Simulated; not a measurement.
Coulomb parameter of the 6d shell of neutral hassium in the model configuration [Rn] 5f14 6d4 7s2 7p2, as a second difference U = [E(n + 0.25) + E(n - 0.25) - 2 E(n)] / (0.25)^2 with all orbitals relaxed. "Bare": the charge of the atom changes with n. "Screened": the 7p shell takes up the change at fixed total charge, which measures U(6d,6d) + U(7p,7p) - 2 U(6d,7p). Calculated with a radial shooting solver on a logarithmic mesh with Libxc functionals: Dirac Kohn-Sham, PBE, spin-unpolarised, spherical densities, point nucleus; open shells are shared between the two j in proportion to 2j + 1.

| case | configuration | E - E(n) (eV) |
|---|---|---|
| start | [Rn] 5f14 6d4 7s2 7p2 | 0.000 |
| bare +0.25 | [Rn] 5f14 6d4.25 7s2 7p2 | -2.347 |
| bare -0.25 | [Rn] 5f14 6d3.75 7s2 7p2 | 2.863 |
| screened +0.25 | [Rn] 5f14 6d4.25 7s2 7p1.75 | -1.694 |
| screened -0.25 | [Rn] 5f14 6d3.75 7s2 7p2.25 | 1.793 |

U(bare) = 8.256 eV, U(screened by 7p) = 1.585 eV, against the Slater integral F0(6d,6d) = 12.443 eV with frozen orbitals. The step up makes a negative ion, whose loosely bound charge lowers the bare value.

Cost: 5 timed runs behind this needed 0.23 to 0.24 s of wall time each (median 0.24 s), on one thread (processor not recorded).
